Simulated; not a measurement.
Program: an electronic-structure code. Geometries: PBE0-D4/def2-TZVP. ΔE: electronic, gas phase. CCSD(T)/CBS is the MP2 limit (def2-TZVPP, def2-QZVPP) plus CCSD(T) − MP2 in def2-TZVPP, frozen cores. This one scheme is used for every species. For Br outer-core shells are correlated without core-valence functions, which leaves a few kJ/mol of doubt a bond. Scalar relativity is left out up to krypton. One conformer a species, not always the lowest.

Reaction (cleavage of the B–Si bond): `C[SiH2]BBr` + CH₃NH₂ → `CNBBr` + `C[SiH3]`

| species | SCS-MP2/def2-TZVPP energy (Eh) |
| --- | --- |
| `C[SiH2]BBr` | -2928.12633 |
| CH₃NH₂ | -95.66487 |
| `CNBBr` | -2693.20225 |
| `C[SiH3]` | -330.65577 |

Task: Work out ΔE.

Result: ΔE = (-2693.20225) + (-330.65577) − (-2928.12633) − (-95.66487) = -0.06682 Eh = -175.4 kJ/mol. CCSD(T)/CBS gives -166.2 kJ/mol.

Largest T1 diagnostic among the species: 0.011.

Wall times of runs on species here: CCSD(T)/def2-TZVPP single point (4 runs), 3.9 to 94 s each. They ran on 2 to 4 threads of Arm Neoverse V2 or Intel Xeon at 2.6 GHz (where recorded). Some shared hosts; development build.
